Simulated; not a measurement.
Values are calculated unless marked as measured or tabulated.
S4+, 12 electrons, occupied as [He] 2s2 2p5.5 3s2 4s0.5 (fractional occupations, a model configuration).

Code: a radial shooting solver on a logarithmic mesh with Libxc functionals. Model: scalar-relativistic Kohn-Sham, PBE, spin-polarised, spherical densities, finite nucleus; open shells are filled with parallel spins first; Fermi nuclear charge, rms radius 3.2611 fm.

Energy parts (hartree):
part                      energy
total                 -391.23439
kinetic                392.87884
electron-nucleus      -901.59932
Hartree                140.72790
exchange-correlation   -23.24181

Orbitals (lengths in bohr, moments of r in powers of bohr):
| orbital | occ. | eigenvalue (hartree) | <r^4> |
|---|---|---|---|
| 1s up | 1 | -91.59085 | 0.0004116 |
| 1s down | 1 | -91.55401 | 0.0004110 |
| 2s up | 1 | -10.59419 | 0.1241 |
| 2s down | 1 | -10.52700 | 0.1252 |
| 2p up | 3 | -8.61411 | 0.1124 |
| 2p down | 2.5 | -8.53857 | 0.1141 |
| 3s up | 1 | -2.62938 | 7.934 |
| 3s down | 1 | -2.61301 | 7.918 |
| 3p up | 0 | -2.15763 | 10.79 |
| 3p down | 0 | -2.14046 | 10.71 |
| 3d up | 0 | -1.50177 | 17.87 |
| 3d down | 0 | -1.48506 | 17.22 |
| 4s up | 0.5 | -1.10810 | 156.4 |
| 4s down | 0 | -1.06664 | 146.2 |

The highest occupied level is 4s up at -30.153 eV. The configuration is held as typed, so some empty levels lie below it. The spin density at the nucleus is 2.048 e/bohr^3 (1s -0.676, 2s 0.555, 3s 0.041, 4s 2.129). Summed over all electrons, <r^2> = 11.67 bohr^2, which gives a Langevin (diamagnetic) susceptibility term of -9.25 x 10^-6 cm^3/mol.

Time and hardware: the calculation behind this took 0.13 s (wall time) on one thread (processor not recorded).
